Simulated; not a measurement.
`CB[SiH](F)F` + `C=C[SiH2]S` → `C=C[SiH2]S[SiH](F)F` + `BC`  (cleavage of the Si–B bond)

Program: an electronic-structure code. Geometries: PBE0-D4/def2-TZVP. ΔE: electronic, gas phase. CCSD(T)/CBS is the MP2 limit (def2-TZVPP, def2-QZVPP) plus CCSD(T) − MP2 in def2-TZVPP, frozen cores. This one scheme is used for every species. Functionals use def2-TZVPP. B3LYP here is the variant with VWN-RPA as its local correlation; programs differ in this. One conformer a species, not always the lowest.

```tsv
level	ΔE (kJ/mol)	difference from CCSD(T)/CBS
PBE-D4	-90.7	6.9
r2SCAN-D4	-100.0	-2.4
PBE0-D4	-94.8	2.8
B3LYP-D4	-97.0	0.6
ωB97X-V	-94.8	2.8
ωB97M-V	-100.8	-3.2
B2PLYP	-93.3	4.3
PBE	-83.2	14.4
r2SCAN	-97.9	-0.3
PBE0	-88.0	9.6
B3LYP	-85.0	12.6
HF/def2-TZVPP	-92.8	4.8
MP2/def2-TZVPP	-105.8	-8.2
SCS-MP2/def2-TZVPP	-100.2	-2.6
CCSD/def2-TZVPP	-92.3	5.3
CCSD(T)/def2-TZVPP	-94.7	2.9
HF/def2-QZVPP	-93.0	4.6
MP2/def2-QZVPP	-107.6	-10.0
SCS-MP2/def2-QZVPP	-101.8	-4.2
HF/CBS(def2)	-93.0	4.6
MP2/CBS(def2)	-108.8	-11.2
CCSD/CBS(def2)	-95.3	2.3
CCSD(T)/CBS	-97.6	0
```

Largest T1 diagnostic among the species: 0.012.

The D4 term adds −12.0 kJ/mol with B3LYP and −6.8 kJ/mol with PBE0; it sums over pairs of atoms, weighted by their polarisabilities, and B3LYP, whose exchange is more repulsive, gets the larger term. From PBE to PBE0 (25 % exact exchange), in def2-TZVPP and without D4, ΔE moves by −4.8 kJ/mol.

CCSD(T)/CBS has its own doubt, a few kJ/mol and more with outer-core shells, so smaller differences from it don't rank the levels.

Wall times of runs on species here (7 to 13 atoms): PBE0-D4/def2-TZVPP single point (4 runs), 1.3 to 4.7 s each on 2 to 4 threads, plus one NVIDIA H100 GPU for one of the runs; PBE0-D4/def2-TZVP vibrational analysis (2 runs), 38 s to 3.6 min each on 2 threads. They ran on AMD EPYC 7R13 or Arm Neoverse V1 (where recorded). Some hosts and some GPUs were shared, and the program was a development build.
